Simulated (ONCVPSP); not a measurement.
What one change does to a pseudopotential (protactinium, ONCV)

- Element: protactinium
- Generator: ONCVPSP 4.0.1
- Type: optimised norm-conserving Vanderbilt (ONCV)
- Functional: LDA (Perdew-Wang 92)
- Relativity: scalar-relativistic
- Frozen core: [Xe] 4f14 5d10
- Valence charge: 13
- Reference configuration: 5f2 6s2 6p6 6d1 7s2
- Partial waves: 6s+7s: rc 2.65 bohr, ncon 3, nbas 6, qcut 5 1/bohr, 2 projectors; 6p: rc 2.20 bohr, ncon 4, nbas 8, qcut 3.6 1/bohr, 2 projectors, debl 3.6 Ha; 6d: rc 4.00 bohr, ncon 4, nbas 9, qcut 3.2 1/bohr, 2 projectors, debl 1.8 Ha; 5f: rc 1.85 bohr, ncon 4, nbas 9, qcut 7.6 1/bohr, local
- Local potential: the f channel
- Core correction: Teter function, fcfact 1.75, rcfact 1.15

Change: p: rc 1.86.

Cutoffs: the cutoffs (Ha) at which the residual kinetic energy of the hardest occupied pseudo-wave falls to 1 and 0.1 mHa per electron; they do not see the model core or the augmentation charge, which bear on the density cutoff. Errors are all-electron minus pseudo energies relative to the spin-unpolarised reference configuration.

Q: How do hardness, ghosts and transferability respond?

A: The potential gets harder (27 Ha and 55 Ha → 49 Ha and 60 Ha); both files keep a bound ghost (s); of the 3 tests that both files solve, the error grows in 0 and shrinks in 1 by more than 15 % and 0.3 meV (median size 13.7 → 13.8 meV). A smaller radius makes the pseudo-wave follow the all-electron one further in, where it bends more sharply, so more plane waves are needed.

```csv
quantity,base,changed
"cutoff, loose",27 Ha,49 Ha
"cutoff, tight",55 Ha,60 Ha
loose cutoff by channel,"s 7.9 Ha, p 19 Ha, d 3.6 Ha, f 27 Ha","s 7.9 Ha, p 49 Ha, d 3.6 Ha, f 27 Ha"
bound ghosts,s,s
GHOST(+) flags under 300 eV,"d at 1.2 eV, p at 109.3 eV","d at 1.2 eV, p at 189.0 eV"
tests with a reliable result,3 of 4,3 of 4
"error for 5f2 6s2 6p6 6d1 7s1, meV [ΔE 6.80 eV]",-4.1,-4.1
"error for 5f2 6s2 6p6 6d1 7s0, meV [ΔE 18.91 eV]",-14,-14
"error for 5f2 6s2 6p5 6d1 7s2, meV [ΔE 26.84 eV]",-42,-33
s: phases at 2.69 bohr within 0.05 rad from the reference energy up to (Ha; the scan ends near 5),3.3,3.3
d: phases at 4.06 bohr within 0.05 rad from the reference energy up to (Ha; the scan ends near 5),0.5,0.5
f: phases at 1.88 bohr within 0.05 rad from the reference energy up to (Ha; the scan ends near 5),1.0,1.0
"rms error of d²Exc/dni dnj with the model core, mHa",4.46,4.50
```

 A true bound ghost makes a file unfit for plane-wave use even where its test errors are small: the radial tests pick states by their node count and pass the ghost by.

Timing: of two timed runs behind this, the shorter took 5.9 s of wall time and the longer 6 s, on one thread (processor not recorded).
